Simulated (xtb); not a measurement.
xtb input (GFN2-xTB):

```bash
xtb mol.xyz --gfn 2 --ohess tight --chrg 0 --uhf 0
```
mol.xyz:
```
3

Sr     0.00542853    -0.01572533     0.01486607
F     -0.25556849     1.48024105    -1.28029057
F      0.21736466    -1.49552487     1.35760253
```

End of the output:

```
   ------------------------------------------------------------------------
    298.15    0.521431E-02    0.704784E-02    0.329050E-01   -0.258571E-01
   ------------------------------------------------------------------------

         :::::::::::::::::::::::::::::::::::::::::::::::::::::
         ::                  THERMODYNAMIC                  ::
         :::::::::::::::::::::::::::::::::::::::::::::::::::::
         :: total free energy         -10.070473740587 Eh   ::
         ::.................................................::
         :: total energy              -10.044616628454 Eh   ::
         :: zero point energy           0.001833532142 Eh   ::
         :: G(RRHO) w/o ZPVE           -0.027690644275 Eh   ::
         :: G(RRHO) contrib.           -0.025857112133 Eh   ::
         :::::::::::::::::::::::::::::::::::::::::::::::::::::

optimized geometry written to: xtbopt.xyz

           -------------------------------------------------
          | TOTAL ENERGY              -10.044616628454 Eh   |
          | TOTAL ENTHALPY            -10.037568784224 Eh   |
          | TOTAL FREE ENERGY         -10.070473740587 Eh   |
          | GRADIENT NORM               0.000007755112 Eh/α |
          | HOMO-LUMO GAP               1.816024890474 eV   |
           -------------------------------------------------

------------------------------------------------------------------------
------------------------------------------------------------------------
 total:
 SCF:
 ANC optimizer:
 analytical hessian:
```
